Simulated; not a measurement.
U4+, 88 electrons, occupied as [Xe] 4f14 5d10 5f2 6s1 6p6 7p1 (not the ground configuration).

Calculated with a radial shooting solver on a logarithmic mesh with Libxc functionals: scalar-relativistic Kohn-Sham, OLYP, spin-polarised, spherical densities, finite nucleus; open shells are filled with parallel spins first (spin-orbit coupling, left out, can overturn this in heavy ions); Fermi nuclear charge, rms radius 5.8571 fm.

Energy parts (hartree):
part                       energy
total                 -27965.6809
kinetic                32840.1132
electron-nucleus      -70594.4401
Hartree                10268.0454
exchange-correlation    -479.3993

Orbitals (lengths in bohr, moments of r in powers of bohr; <r^-3> diverges for s and p1/2):
| orbital | occ. | eigenvalue (hartree) | <r^-3> |
|---|---|---|---|
| 1s up | 1 | -4261.268 | - |
| 1s down | 1 | -4261.265 | - |
| 2s up | 1 | -798.6433 | - |
| 2s down | 1 | -798.6411 | - |
| 2p up | 3 | -664.4300 | 47480 |
| 2p down | 3 | -664.4277 | 47480 |
| 3s up | 1 | -203.0440 | - |
| 3s down | 1 | -203.0337 | - |
| 3p up | 3 | -165.7568 | 11520 |
| 3p down | 3 | -165.7462 | 11520 |
| 3d up | 5 | -133.3032 | 1282 |
| 3d down | 5 | -133.2945 | 1282 |
| 4s up | 1 | -53.04886 | - |
| 4s down | 1 | -53.04019 | - |
| 4p up | 3 | -40.85391 | 3031 |
| 4p down | 3 | -40.84560 | 3031 |
| 4d up | 5 | -28.55119 | 307.5 |
| 4d down | 5 | -28.54199 | 307.5 |
| 4f up | 7 | -15.50336 | 68.71 |
| 4f down | 7 | -15.49125 | 68.72 |
| 5s up | 1 | -13.13816 | - |
| 5s down | 1 | -13.10517 | - |
| 5p up | 3 | -9.36100 | 718.4 |
| 5p down | 3 | -9.31744 | 722.4 |
| 5d up | 5 | -5.36995 | 59.64 |
| 5d down | 5 | -5.30776 | 60.37 |
| 5f up | 2 | -1.74824 | 6.804 |
| 5f down | 0 | -1.66512 | 6.832 |
| 6s up | 1 | -3.36790 | - |
| 6s down | 0 | -3.27052 | - |
| 6p up | 3 | -2.36697 | 141.6 |
| 6p down | 3 | -2.29290 | 134.6 |
| 7p up | 1 | -0.95509 | 31.29 |
| 7p down | 0 | -0.94411 | 32.26 |

The highest occupied level is 7p up at -25.989 eV. The configuration is held as typed, so some empty levels lie below it. The density falls to 0.001 e/bohr^3 at r = 4.42 bohr.

Cost: the run behind this took 0.42 s of wall time on one thread (processor not recorded).
